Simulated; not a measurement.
Results of a calculation; reference values are marked as such.
Problem. Isoelectronic series with 14 electrons, each ion in its NIST ground configuration. Level of theory: Dirac Kohn-Sham, PBE, spin-unpolarised, spherical densities, finite nucleus; open shells fill j = l - 1/2 first; Fermi nuclear charge, rms radius of each element as measured or else 0.836 A^(1/3) + 0.57 fm (a radial shooting solver on a logarithmic mesh with Libxc functionals). Total energies (hartree) and mean radii <r> (bohr):

ion    configuration  E (hartree)    3p1/2   3s1/2    2p3/2    2p1/2
Pt64+   [Ne] 3s2 3p2  -13606.9725   0.1612  0.1720  0.06644  0.05831
Hg66+   [Ne] 3s2 3p2  -14410.9155   0.1557  0.1664  0.06458  0.05621
Po70+   [Ne] 3s2 3p2  -16110.7304   0.1456  0.1558  0.06113  0.05227
Rn72+   [Ne] 3s2 3p2  -17008.6212   0.1408  0.1509  0.05953  0.05041
Ra74+   [Ne] 3s2 3p2  -17940.4875   0.1363  0.1462  0.05800  0.04863
Th76+   [Ne] 3s2 3p2  -18907.3674   0.1319  0.1416  0.05654  0.04691
U78+    [Ne] 3s2 3p2  -19910.7948   0.1277  0.1373  0.05514  0.04525
Pu80+   [Ne] 3s2 3p2  -20952.6073   0.1237  0.1331  0.05381  0.04364
Cm82+   [Ne] 3s2 3p2  -22035.2414   0.1198  0.1291  0.05253  0.04208
Cf84+   [Ne] 3s2 3p2  -23159.3844   0.1161  0.1252  0.05131  0.04056
Fm86+   [Ne] 3s2 3p2  -24327.6901   0.1124  0.1214  0.05013  0.03909
No88+   [Ne] 3s2 3p2  -25542.9940   0.1089  0.1177  0.04900  0.03765
Rf90+   [Ne] 3s2 3p2  -26807.2310   0.1055  0.1142  0.04791  0.03625
Sg92+   [Ne] 3s2 3p2  -28124.4588   0.1022  0.1108  0.04687  0.03488
Hs94+   [Ne] 3s2 3p2  -29497.8731  0.09891  0.1074  0.04586  0.03354
Ds96+   [Ne] 3s2 3p2  -30928.9656  0.09575  0.1042  0.04489  0.03222

Estimate the row of Pb68+ ([Ne] 3s2 3p2).

Solution. E (hartree) -15245.1663; 3p1/2 0.1505; 3s1/2 0.1610; 2p3/2 0.06281; 2p1/2 0.05420.

Time and hardware: 17 timed runs behind this took 0.05 to 2.7 s of wall time each (median 0.05 s), on one thread of Arm Neoverse V2. The hosts were shared with other jobs, which can slow a run.
